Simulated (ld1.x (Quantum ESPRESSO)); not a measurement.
## How hard is this Pa TM potential?

```
Element                 : protactinium
Generator               : ld1.x (Quantum ESPRESSO) 7.5
Type                    : norm-conserving Troullier–Martins (Kleinman–Bylander form)
Functional              : LDA (PZ)
Relativity              : scalar-relativistic
Frozen core             : [Rn]
Valence charge          : 5
Reference configuration : 5f2 6d1 7s2 7p0
Partial waves           : 7s (bound): rc 3.80 bohr; 7p (bound, empty): rc 3.80 bohr; 5f (bound): rc 1.80 bohr; 6d (bound): rc 2.95 bohr
Local potential         : the d channel
Core correction         : Bessel-smoothed model core, default radius (core density twice the valence density)
```

The pseudo-atom Hamiltonian at the reference potential is diagonalised in spherical Bessel functions j_l(qr) that vanish at 20 bohr, with q² up to the cutoff. All-electron valence levels (Ry): 7s -0.3179, 7p -0.0911, 5f -0.1834, 6d -0.1842.

Question: How do the lowest levels (Ry) of each channel move with the cutoff, and are there ghosts?

Answer:

```csv
cutoff (Ry),s #1,s #2,p #1,f #1,d #1,Σ f·Δε (mRy)
8,-0.5867,-0.3176,-0.0909,0.0948,-0.1821,559.0
12,-0.5933,-0.3178,-0.0909,0.0948,-0.1841,556.5
18,-0.5954,-0.3179,-0.0910,0.0947,-0.1842,556.2
21,-0.5955,-0.3179,-0.0910,0.0947,-0.1842,556.1
30,-0.5955,-0.3179,-0.0910,0.0944,-0.1842,555.6
40,-0.5955,-0.3179,-0.0910,0.0919,-0.1842,550.6
50,-0.5955,-0.3179,-0.0910,-0.0547,-0.1842,257.4
60,-0.5955,-0.3179,-0.0910,-0.1418,-0.1842,83.2
70,-0.5955,-0.3179,-0.0910,-0.1736,-0.1842,19.6
90,-0.5955,-0.3179,-0.0910,-0.1831,-0.1842,0.6
110,-0.5955,-0.3179,-0.0910,-0.1833,-0.1842,0.1
400,-0.5955,-0.3179,-0.0910,-0.1834,-0.1842,0.0
```

Result: ghost state, extra bound levels that the all-electron valence spectrum of the same l lacks: s at -8.1 eV (a true bound ghost makes a file unfit for plane-wave use); 10 mRy is reached at 80 Ry and 1 mRy at 90 Ry.

2 of 9 tests not solved or not reliable.

Timing: the calculation behind this needed 3.4 s (wall time) on one thread (processor not recorded).
